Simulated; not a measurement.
Results of a calculation; reference values are marked as such.
Problem. The mean radii <r> (bohr) of the occupied orbitals of an atom or ion are listed with their occupations. Code: a radial shooting solver on a logarithmic mesh with Libxc functionals. Model: scalar-relativistic Kohn-Sham, LDA (Slater exchange, Perdew-Wang correlation), spin-unpolarised, spherical densities, point nucleus.

orbital  occ.      <r>
1s          2  0.01197
2s          2  0.05023
2p          6  0.04812
3s          2   0.1300
3p          6   0.1364
3d         10   0.1247
4s          2   0.2792
4p          6   0.3050
4d         10   0.3151
4f         14   0.3048
5s          2   0.5656
5p          6   0.6430
5d         10   0.7433
6s          2    1.250
6p          6    1.607
5f         12    1.121
7s          1    3.662
7p          1    5.791

Name the element and its charge.

Solution. Z = 100, fermium, charge 0: Fm in [Rn] 5f12 7s1 7p1. The 1s radius gives Z: for a bare nucleus <r> = (2 gamma + 1)/(2Z) with gamma = sqrt(1 - (Z/c)^2), 0.01184 bohr for Z = 100, and screening makes it slightly larger (0.01197 here). The occupations add up to 100, and the charge is Z minus that.

Run time: the calculation behind this took 0.24 s of wall time on one thread (processor not recorded).
